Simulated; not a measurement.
`B[CH]([GeH3])Br` → `BCBr` + `[GeH2]` at 298.15 K and 1 bar (germylene formation by 1,1-elimination).

Calculated with an electronic-structure code (gas phase, PBE0-D4/def2-TZVP geometries, no zero-point term in ΔE). CCSD(T)/CBS is the MP2 limit (def2-TZVPP, def2-QZVPP) plus CCSD(T) − MP2 in def2-TZVPP, frozen cores. For Br, Ge outer-core shells are correlated without core-valence functions, which leaves a few kJ/mol of doubt a bond. Scalar relativity is left out up to krypton. Close contacts that the SMILES don't draw, and that count in the energies: Br···B 2.32 Å in `BCBr`.

```tsv
species	CCSD(T)/CBS energy (Eh)	H − E (kJ/mol)	S (J/(mol·K))
`B[CH]([GeH3])Br`	-4715.86065	182.0	355.9
`BCBr`	-2638.55349	141.4	282.2
`[GeH2]`	-2077.24753	38.7	220.4
```

H − E and S are ideal-gas, rigid-rotor, harmonic terms from PBE0-D4/def2-TZVP, for one conformer and one mirror image of each species. 1 Eh = 2625.50 kJ/mol, R = 8.31446 J/(mol·K).

Question: By hand: ΔE, ΔH, ΔS and ΔG.

Answer: ΔE = (-2638.55349) + (-2077.24753) − (-4715.86065) = 0.05963 Eh = 156.6 kJ/mol. Δ(H − E) = 141.4 + 38.7 − 182.0 = -1.9, so ΔH = 154.7 kJ/mol. ΔS = 282.2 + 220.4 − 355.9 = 146.7 J/(mol·K). ΔG = 154.7 − 298.15 × (146.7)/1000 = 111.0 kJ/mol.

Question: By hand: the equilibrium constant, and the temperature at which ΔG would vanish if ΔH and ΔS stayed fixed.

Answer: log₁₀ K = −ΔG/(RT ln 10) = -19.4. ΔG = 0 at ΔH/ΔS = 1055 K.

The number of gas molecules changes by +1, which sets the sign of ΔS. A doubt of 5 kJ/mol in ΔE shifts log₁₀ K by 0.9 here. Other conformers and mirror images would add mixing entropy, several J/(mol·K) or more a flexible species. These are equilibria of isolated gas molecules and say nothing of rates. Largest T1 diagnostic: 0.012 (customary marks: 0.02 for closed shells, 0.045 for open ones).

Wall times of runs on species here (3 to 10 atoms): PBE0-D4/def2-TZVPP single point (3 runs), 0.55 to 3.9 s each; PBE0-D4/def2-TZVP relaxation (3 runs), 2.7 to 45 s each; CCSD(T)/def2-TZVPP single point (3 runs), 1.2 s to 4.2 min each; PBE0-D4/def2-TZVP vibrational analysis (3 runs), 3 s to 3.2 min each. They ran on 2 to 4 threads of AMD EPYC 9R45 or Arm Neoverse V1 (where recorded). Some hosts were shared, and the program was a development build.
